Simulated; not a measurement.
`F/C=C\C=C(F)F` + NH₃ → `N/C=C\F` + `C=C(F)F`  (substitution at a C–C bond)

Isolated molecules relaxed with PBE0-D4/def2-TZVP; ΔE leaves out vibrations. CBS: MP2 limit from def2 TZ/QZ plus the TZ coupled-cluster correction, frozen cores. This one scheme is used for every species. Double bonds are as drawn, so ΔE can hold a change between cis and trans. DFT in def2-TZVPP. B3LYP here is the variant with VWN-RPA as its local correlation; programs differ in this. HSE06 is defined as in plane-wave codes. One conformer a species, not always the lowest.

`F/C=C\C=C(F)F`:

```xyz
10

F    -0.779   -2.294    0.674
C     0.156   -1.840   -0.168
C     0.372   -0.543   -0.346
C    -0.356    0.502    0.330
C    -0.121    1.791    0.136
F     0.785    2.281   -0.679
F    -0.764    2.765    0.734
H     0.693   -2.638   -0.667
H     1.151   -0.272   -1.049
H    -1.137    0.249    1.034
```

NH₃:

```xyz
4

N     0.190    0.131   -0.162
H     0.430   -0.841   -0.010
H     0.113    0.564    0.750
H    -0.734    0.147   -0.577
```

`N/C=C\F`:

```xyz
8

N     0.414   -0.208    1.174
C    -0.020   -0.491   -0.109
C    -0.179    0.394   -1.083
F     0.012    1.712   -0.849
H     0.360    0.767    1.425
H     0.036   -0.805    1.891
H    -0.178   -1.536   -0.346
H    -0.444    0.166   -2.104
```

`C=C(F)F`:

Z-matrix (Å, degrees):
```
C
C 1 1.315
H 1 1.079 2 119.7
H 1 1.079 2 119.7 3 180.0
F 2 1.313 1 125.2 3 -180.0
F 2 1.313 1 125.2 3 0.0
```

(1) Is it downhill or uphill in electronic energy at CCSD(T)/CBS, and by how much? (Best estimate.)

(2) What do these levels give: revPBE-D4, r2SCAN-D4, B97M-V, PBE0-D4, B3LYP-D4, r2SCAN0-D4, HSE06-D4, ωB97X-V, PBE, revPBE, r2SCAN0, SCS-MP2/def2-QZVPP? (An estimate is asked.)

Largest T1 diagnostic among the species: 0.013.

Results:

(1) The program gave: Uphill: ΔE = +0.41 eV.

(2) The calculation gave: revPBE-D4 0.41, r2SCAN-D4 0.42, B97M-V 0.45, PBE0-D4 0.39, B3LYP-D4 0.38, r2SCAN0-D4 0.40, HSE06-D4 0.39, ωB97X-V 0.34, PBE 0.38, revPBE 0.38, r2SCAN0 0.39, SCS-MP2/def2-QZVPP 0.42 eV.

Leaving LDA and LC-ωPBE aside and taking each functional with its dispersion term where it has one, the values, not all of them listed here, spread over 0.11 eV, from CAM-B3LYP-D4 to B97M-V. In def2-TZVPP, CCSD(T) changes the Hartree–Fock value by +0.13 eV (the triples alone add +0.03 eV) and MP2 changes it by +0.17 eV.

Wall-clock times of runs on species here (4 to 10 atoms): LC-wPBE/def2-TZVPP single point (2 runs), 0.75 to 1.7 s each on 2 threads; PBE0-D4/def2-TZVPP single point (4 runs), 0.46 to 3 s each on 2 to 4 threads; HSE06-D4/def2-TZVPP single point, 3.1 s on 2 threads; wB97X-V/def2-TZVPP single point (4 runs), 1.9 to 11 s each on 2 to 4 threads; MP2/def2-QZVPP single point (3 runs), 11 to 29 s each on 2 to 4 threads; PBE0-D4/def2-TZVP vibrational analysis (4 runs), 7.5 s to 3 min each on 2 to 4 threads. They ran on various AMD EPYC and Arm Neoverse processors (where recorded). Some hosts were shared, and the program was a development build.
